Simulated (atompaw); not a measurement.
Pseudopotential generation for sulfur (S): PAW (atompaw), PBEsol, scalar-relativistic.

```json
{
  "Element": "sulfur (S)",
  "Generator": "atompaw 4.2.0.5",
  "Type": "PAW",
  "Functional": "PBEsol",
  "Relativity": "scalar-relativistic",
  "Frozen core": "[Ne]",
  "Valence charge": "6",
  "Reference configuration": "3s2 3p4",
  "Partial waves": "3s (bound): rc 1.20 bohr; 3s channel at -0.95 Ry: rc 1.40 bohr; 3p (bound): rc 1.40 bohr; 3p channel at 1.3 Ry: rc 1.40 bohr",
  "Local potential": "ultrasoft scheme with l = 2 at 0 Ry, radius 1.25 bohr",
  "Core correction": "smooth core density matched at 1.00 bohr",
  "Augmentation charge": "gaussian compensation charge, radius 1.20 bohr; PAW radius 1.40 bohr; waves and projectors: custom rrkj vanderbiltortho"
}
```

Problem. Is a potential produced?

Solution. No. atompaw 4.2.0.5 stopped with "atompaw: The overlap operator has at least one negative eigenvalue!": the overlap operator built from these waves and projectors is not positive definite.

Cost: the atompaw run behind this lasted 0.88 s of wall time on one thread (processor not recorded).
